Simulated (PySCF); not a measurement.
Lowest empty level (eV) of eight silicon and germanium compounds: PBE beside B3LYP, computed with PySCF for isolated molecules in the bases named; differences from unrounded values. The eight are the first of their class met in an unordered collection, after screening for sound electronic states; none was chosen by its value. Each molecule has one DFT geometry for both levels.

```csv
molecule,basis,B3LYP
"ClH7OSi3, SMILES [SiH3]O[SiH2][SiH2]Cl",def2-TZVP,-1.31
"C₄H₇FSi, SMILES C(/[SiH2]F)=C/C=C",def2-TZVP,-1.78
"B(H)(Me)(OSiH3) (CH7BOSi), SMILES CBO[SiH3]",def2-TZVP,-0.26
"Si(H)2(OMe)2 (C₂H₈O₂Si), SMILES CO[SiH2]OC",def2-TZVP,0.45
"methyl(prop-2-ynyl)silane (C4H8Si), SMILES C#CC[SiH2]C",def2-TZVP,0.54
"C3H8FNSi, SMILES C(C[SiH2]N)(=C)F",def2-TZVP,-0.03
"C₂H₉NSi₃, SMILES [SiH3]C#C[SiH2]N[SiH3]",def2-TZVP,-1.15
"C₄H₁₁NSi, SMILES CNC1([SiH3])CC1",def2-TZVP,0.49
```

Question: Estimate the PBE values and say how PBE differs from B3LYP over the set. (Estimate from the structure and the level; the computed values follow.)

Answer: 
```
molecule                                                  PBE  difference
------------------------------------------------------  -----  ----------
ClH7OSi3, SMILES [SiH3]O[SiH2][SiH2]Cl                  -2.01       -0.71
C₄H₇FSi, SMILES C(/[SiH2]F)=C/C=C                       -2.49       -0.71
B(H)(Me)(OSiH3) (CH7BOSi), SMILES CBO[SiH3]             -1.05       -0.79
Si(H)2(OMe)2 (C₂H₈O₂Si), SMILES CO[SiH2]OC              -0.16       -0.61
methyl(prop-2-ynyl)silane (C4H8Si), SMILES C#CC[SiH2]C   0.01       -0.53
C3H8FNSi, SMILES C(C[SiH2]N)(=C)F                       -0.74       -0.71
C₂H₉NSi₃, SMILES [SiH3]C#C[SiH2]N[SiH3]                 -1.86       -0.71
C₄H₁₁NSi, SMILES CNC1([SiH3])CC1                        -0.11       -0.59
```
PBE lies below B3LYP in 8 and above it in 0 of the eight; the mean signed difference is -0.67 and the largest -0.79 eV.
